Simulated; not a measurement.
Q: Coulomb parameter of the 6d shell of the dubnium ion Db+ in the model configuration [Rn] 5f14 6d1 7s2 7p1, as a second difference U = [E(n + 0.25) + E(n - 0.25) - 2 E(n)] / (0.25)^2 with all orbitals relaxed. "Bare": the charge of the atom changes with n. "Screened": the 7p shell takes up the change at fixed total charge, which measures U(6d,6d) + U(7p,7p) - 2 U(6d,7p). Method: scalar-relativistic Kohn-Sham, r2SCAN, spin-unpolarised, spherical densities, finite nucleus; meta-GGA in the generalised Kohn-Sham scheme; Fermi nuclear charge, rms radius 5.96 fm (estimated from 0.836 A^(1/3) + 0.57 fm); computed with a radial shooting solver on a logarithmic mesh with Libxc functionals. Estimate both.

A: U(bare) = 8.737 eV, U(screened by 7p) = 1.122 eV, against the Slater integral F0(6d,6d) = 11.281 eV with frozen orbitals.

Time and hardware: 5 timed runs behind this needed 0.18 to 0.19 s of wall time each (median 0.19 s), on one thread (processor not recorded).
